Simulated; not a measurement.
Reactions of C2H8B2Si (`BC1(B)C[SiH2]1`).

Program: an electronic-structure code. Geometries: PBE0-D4/def2-TZVP. ΔE: electronic, gas phase. CBS: MP2 limit from def2 TZ/QZ plus the TZ coupled-cluster correction, frozen cores. This one scheme is used for every species. DFT in def2-TZVPP. For As, Br, Ge outer-core shells are correlated without core-valence functions, which leaves a few kJ/mol of doubt a bond. Scalar relativity is left out up to krypton. Each species was taken in one conformer, which may not be the lowest. Close contacts that the SMILES don't draw, and that count in the energies: H···Al 2.02 Å in `B[NH][Al]([F])[SH]`.

```csv
reaction,ωB97M-V (kJ/mol),r2SCAN-D4 (kJ/mol),CCSD(T)/CBS(def2) (kJ/mol)
`BC1(B)C[SiH2]1` + `N=CO` → `BOC=N` + `BC1C[SiH2]1`,-66,-64,-65
`BC1(B)C[SiH2]1` + `[NH2][Al]([F])[SH]` → `B[NH][Al]([F])[SH]` + `BC1C[SiH2]1`,-80,-85,-76
`BC1(B)C[SiH2]1` + `C=CC(=C)F` → `B/C=C(\F)C=C` + `BC1C[SiH2]1`,8,1,12
`BC1(B)C[SiH2]1` + `C[SiH](O)Br` → `BO[SiH](C)Br` + `BC1C[SiH2]1`,-92,-92,-89
`BC1(B)C[SiH2]1` + `[AsH3]` → `B[AsH2]` + `BC1C[SiH2]1`,27,20,23
`BC1(B)C[SiH2]1` + `OCO[SiH3]` → `BOCO[SiH3]` + `BC1C[SiH2]1`,-103,-104,-100
`BC1(B)C[SiH2]1` + `CN[SiH2]F` → `BN(C)[SiH2]F` + `BC1C[SiH2]1`,-92,-93,-90
`BC1(B)C[SiH2]1` + `COCO` → `BCOCO` + `BC1C[SiH2]1`,40,39,46
`BC1(B)C[SiH2]1` + `O[CH2][GeH3]` → `BO[CH2][GeH3]` + `BC1C[SiH2]1`,-107,-109,-104
`BC1(B)C[SiH2]1` + `C[SiH](F)P` → `BP[SiH](C)F` + `BC1C[SiH2]1`,4,-8,1
```

Largest T1 diagnostic: 0.015, for `BOC=N`.

Wall times of runs on species here (4 to 13 atoms): PBE0-D4/def2-TZVPP single point (22 runs), 0.35 to 4.6 s each on 2 to 4 threads; CCSD(T)/def2-TZVPP single point (22 runs), 0.95 s to 7.6 min each on 2 to 4 threads, plus one NVIDIA H100 GPU for 2 of the runs. They ran on various AMD EPYC, Arm Neoverse and Intel Xeon processors (where recorded). Some hosts and some GPUs were shared with other jobs. The program was a development build.
